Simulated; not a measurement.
Reactions of C2H6INSi, SMILES `N=C([SiH3])CI`.

Program: an electronic-structure code. Geometries: PBE0-D4/def2-TZVP. ΔE: electronic, gas phase. CBS: MP2 limit from def2 TZ/QZ plus the TZ coupled-cluster correction, frozen cores. This one scheme is used for every species. Functionals use def2-TZVPP. B3LYP here is the variant with VWN-RPA as its local correlation; programs differ in this. Elements past krypton have def2 core potentials. For I, Te outer-core shells are correlated without core-valence functions, which leaves a few kJ/mol of doubt a bond. One conformer a species, not always the lowest.

```
                                                 reaction  CCSD(T)/CBS(def2) (kJ/mol)
           `N=C([SiH3])CI` + HCl → `N=C([SiH3])Cl` + `CI`                           ?
`N=C([SiH3])CI` + `FC[SiH3]` → `FC[SiH2]CI` + `N=C[SiH3]`                         -21
       `N=C([SiH3])CI` + H₂Te → `N=C([SiH3])[TeH]` + `CI`                         -10
               `N=C([SiH3])CI` + HI → `ICI` + `N=C[SiH3]`                          39
```

Problem. Fill in the missing values. (An estimate is asked.)

Solution. The calculation gave: `N=C([SiH3])CI` + HCl → `N=C([SiH3])Cl` + `CI`: +2.3 kJ/mol.

Largest T1 diagnostic: 0.013, for `N=C([SiH3])Cl`.

Wall-clock times of runs on species here (2 to 11 atoms): PBE0-D4/def2-TZVPP single point (11 runs), 0.2 to 8.6 s each; PBE0-D4/def2-TZVP vibrational analysis (8 runs), 1.5 s to 4.1 min each. They ran on 2 to 4 threads of various AMD EPYC, Arm Neoverse and Intel Xeon processors (where recorded). Some hosts were shared, so the times are rough. The program was a development build.
